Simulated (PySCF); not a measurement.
Relativistic effects on the NMR shieldings of Hf(C5H4BH2)Cl3, C5H6BCl3Hf

Bonds: Hf1-C2, Hf1-C4, Hf1-C5, Hf1-C6, Hf1-C7, Hf1-Cl14, Hf1-Cl15, Hf1-Cl16, C2-B3, C2-C4, C2-C7, C4-C5, C5-C6, C6-C7. B3 carries H8, H9; C4 carries H10; C5 carries H11; C6 carries H12; C7 carries H13.

Calculated values (PySCF integrals, density fitting): GIAO shieldings, PBE0/pcSseg-1 (x2c-TZVPall-2c with s functions decontracted on Hf, pcSseg-1 with s functions decontracted on Cl), gas phase, finite nuclei, structure from PBE0-D3(BJ)/def2-SVP.

Equivalent atoms are averaged.

Isotropic shieldings, SFX2C-1e:
```csv
atoms,σ (ppm)
Hf1,4537
Cl14/Cl15/Cl16,541.8
C2,53.2
C4/C7,49.8
C5/C6,58.4
B3,31.3
H8/H9,24.17
H10/H13,23.94
H11/H12,24.45
```

(1) What does spin–orbit coupling add to each value?

(2) How much does spin–orbit coupling lower the total energy, and what happens to the HOMO–LUMO gap?

Answers

(1) 
```csv
atoms,place against the nearest atom past Zn,spin change,"σ, full (ppm)"
Hf1,itself,+3169,7706
Cl14/Cl15/Cl16,bonded,+33.9,575.7
C2,bonded,-1.1,52.1
C4/C7,bonded,+0.3,50.0
C5/C6,bonded,-0.2,58.1
B3,2 bonds away,+0.3,31.6
H8/H9,3 bonds away,-0.01,24.16
H10/H13,2 bonds away,-0.01,23.93
H11/H12,2 bonds away,+0.01,24.46
```

Spin change: spin–orbit X2C less spin-free X2C; at a heavy nucleus it also holds the spin-dependent field terms, which shield all compounds of the element alike (a few ppm at F already). Among H and C the largest spin change is at C2 (bonded): deshielded by 1.1 ppm, so its chemical shift rises against a spin-free estimate.

(2) With screened-nuclear spin–orbit coupling the energy falls by 267.2 eV, nearly all of it in the cores of the heavy atoms; the gap goes from 5.41 to 5.39 eV.

Of two timed runs behind this (inputs of 16 atoms), the shorter took 6.1 min of wall time and the longer 24 min, on one thread of Arm Neoverse V1. The hosts were shared, so the times are rough.
